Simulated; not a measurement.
input.yaml

```yaml
crystal:
  periodic: [false, false, false]
  atoms:
    - { symbol: Ge, position_ang: [0.0, 0.0, 0.0] }
    - { symbol: F, position_ang: [0.0, 0.0, 2.03] }
    - { symbol: O, position_ang: [1.6691, 0.0, -0.5894] }
    - { symbol: H, position_ang: [1.9855, -0.9521, -0.7061] }
    - { symbol: H, position_ang: [-0.73, 1.2648, -0.5162] }
    - { symbol: O, position_ang: [-0.8337, -1.4443, -0.5894] }
    - { symbol: H, position_ang: [-1.2883, -1.91, 0.183] }
    - { symbol: S, position_ang: [1.3373, 2.0168, 0.8041] }
    - { symbol: H, position_ang: [2.4142, 1.5819, 1.5858] }
    - { symbol: H, position_ang: [0.6616, 0.9977, 1.926] }
basis:
  gaussian: { orbitals: def2-SVP }
hamiltonian:
  xc: pbe0
relax:
  f_tol: 0.15
  max_steps: 25
  restrain:
    - { distance: [0, 7], at: 2.25, k: 30.0 }
    - { distance: [9, 1], at: 0.92, k: 30.0 }
    - { distance: [0, 1], at: 2.88, k: 30.0 }
    - { distance: [9, 7], at: 2.6, k: 30.0 }
```

Command:

```bash
$ dft run input.yaml --threads 4 --pin off --max-ram 5120MiB --backend cpu --events-out ev --progress --plain --runs-dir out
```

Hardware: 4 threads of Arm Neoverse V1 (shared host).

**Question.** Roughly how long does this run take, and how much memory?

**Answer.** 48 s, with a peak of 0.31 GiB, for 20 ionic steps.
